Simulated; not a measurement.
Harmonic frequencies (cm⁻¹) at PBE0-D4/def2-TZVP from the program: 46, 50, 93, 161, 211, 347, 361, 428, 538, 572, 671, 693, 721, 759, 802, 867, 877, 889, 897, 913, 943, 1277, 1452, 1453, 2106, 2135, 2140, 2155, 2192, 2620, 3053, 3136, 3141.

Each molecule was computed in one conformer, which needn't be the lowest.

(1) Which molecule is it?
A. `[BH2][GeH2][SiH2]C`
B. `BB(N)C[SiH3]`
C. `C[SiH2][BH][GeH3]`
D. `[BH2][GeH]([CH3])[SiH3]`

Results:

(1) C.

Wall-clock times of runs on species here: PBE0-D4/def2-TZVP vibrational analysis (4 runs), 1.8 to 3.4 min each. They ran on 4 threads of various Arm Neoverse and Intel Xeon processors. Shared hosts; development build.
